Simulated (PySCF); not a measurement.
Sb(Cl)2(Me) (CH3Cl2Sb), SMILES [CH3][Sb]([Cl])[Cl].

Geometry optimised at B3LYP-D3(BJ)/def2-SVP. The geometry has at least one imaginary mode, so it is a saddle point at that level. The structure was generated by enumeration; whether it is a known compound was not checked. The def2 effective core potentials stand for the cores of Sb; spin–orbit coupling is left out.

All values below come from TDDFT-ωB97X/def2-SVPD in PySCF.

Vertical excitations. The molecule is in vacuum. State labels are in the subgroup Cs.

Q: Give excitation energies, oscillator strengths and character. (The exact figures need the calculation; the answer reports its results.)

A: 
```tsv
state	symmetry	energy (eV)	λ (nm)	f	main pairs
S1	A'	4.83	257	0.050	HOMO→LUMO 96 %
S2	A"	4.87	255	0.042	HOMO→LUMO+1 95 %
S3	A"	6.05	205	0.003	HOMO−1→LUMO 60 %, HOMO−2→LUMO+1 29 %
S4	A'	6.15	202	0.021	HOMO−2→LUMO 44 %, HOMO−1→LUMO+1 44 %
S5	A"	6.25	198	0.012	HOMO−3→LUMO 83 %
S6	A'	6.35	195	0.017	HOMO−1→LUMO+1 39 %, HOMO−2→LUMO 29 %, HOMO−3→LUMO+1 22 %
S7	A'	6.61	188	0.007	HOMO−3→LUMO+1 63 %, HOMO−2→LUMO 21 %
S8	A"	6.96	178	0.144	HOMO−2→LUMO+1 59 %, HOMO−1→LUMO 17 %
S9	A'	7.05	176	0.209	HOMO→LUMO+2 76 %, HOMO−4→LUMO 15 %
S10	A'	7.14	174	0.083	HOMO−4→LUMO 65 %, HOMO→LUMO+2 16 %
T1	A"	4.08	304	0	HOMO→LUMO+1 95 %
T2	A'	4.09	303	0	HOMO→LUMO 95 %
T3	A"	5.58	222	0	HOMO−1→LUMO 77 %, HOMO−2→LUMO+1 12 %
T4	A'	5.69	218	0	HOMO−2→LUMO 68 %, HOMO−3→LUMO+1 13 %
```
Triplets are in the Tamm–Dancoff approximation, which puts them higher than full response would, so one can lie above its singlet here.
